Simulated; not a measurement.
Molecule: C₃H₁₁NOSi, charge 0, multiplicity 1. SMILES: N[SiH2]OCCC

Atoms: C1, C2, C3, O4, Si5, N6, H7, H8, H9, H10, H11, H12, H13, H14, H15, H16, H17. Bonds: C1-C2, C1-H7, C1-H8, C1-H9, C2-C3, C2-H10, C2-H11, C3-O4, C3-H12, C3-H13, O4-Si5, Si5-N6, Si5-H14, Si5-H15, N6-H16, N6-H17.

Optimised bond lengths (Å) and angles (degrees) at several levels: SVWN5/def2-TZVP with the program; PBE/def2-TZVP with the program; r2SCAN/def2-TZVP with the program; PBE0/def2-TZVP with the program; wB97X-V/def2-TZVP with the program.

```csv
coordinate,SVWN5/def2-TZVP,PBE/def2-TZVP,r2SCAN/def2-TZVP,PBE0/def2-TZVP,wB97X-V/def2-TZVP
C1-C2,1.507,1.528,1.523,1.519,1.526
C1-H7,1.100,1.099,1.092,1.092,1.093
C1-H8,1.103,1.101,1.094,1.094,1.095
C2-C3,1.501,1.522,1.515,1.513,1.518
C3-O4,1.405,1.430,1.424,1.412,1.419
C3-H12,1.113,1.108,1.101,1.100,1.101
O4-Si5,1.647,1.666,1.650,1.647,1.650
Si5-N6,1.693,1.717,1.703,1.702,1.705
C2-C1-H7,111.8,111.2,111.2,111.2,111.1
C2-C1-H8,111.3,111.4,111.3,111.4,111.2
```
